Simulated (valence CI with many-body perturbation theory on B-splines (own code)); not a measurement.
## Which ion has this spectrum?

A relativistic CI+MBPT calculation for an atom or ion with 66 electrons gives these levels (cm⁻¹):

| J | Parity | E | g |
| --- | --- | --- | --- |
| 2 | even | 0 | 1.33 |
| 0 | even | 61159 |  |
| 2 | odd | 1301529 | 1.05 |
| 0 | odd | 1319654 |  |
| 1 | odd | 1327401 | 1.10 |
| 3 | odd | 1329515 | 1.09 |
| 4 | odd | 1627675 | 1.25 |
| 2 | odd | 1659249 | 1.23 |
| 3 | odd | 1727417 | 1.21 |
| 1 | odd | 1752730 | 1.06 |
| 1 | even | 1873864 | 1.50 |
| 2 | even | 1901461 | 1.16 |
| 2 | even | 2624567 | 0.77 |
| 0 | even | 2684831 |  |

The energies are calculated, and their last digits are not significant.

Question: Which is it?
A. Ds44+
B. Rg45+
C. Nh47+
D. Hs42+

Answer: A. Ds44+, ground level (5s^2 5p1/2^2 5p3/2^2) J=2.

The run behind this took 7.2 min (wall time) on one thread of Intel Xeon at 2.3 GHz. The host was shared with other jobs.
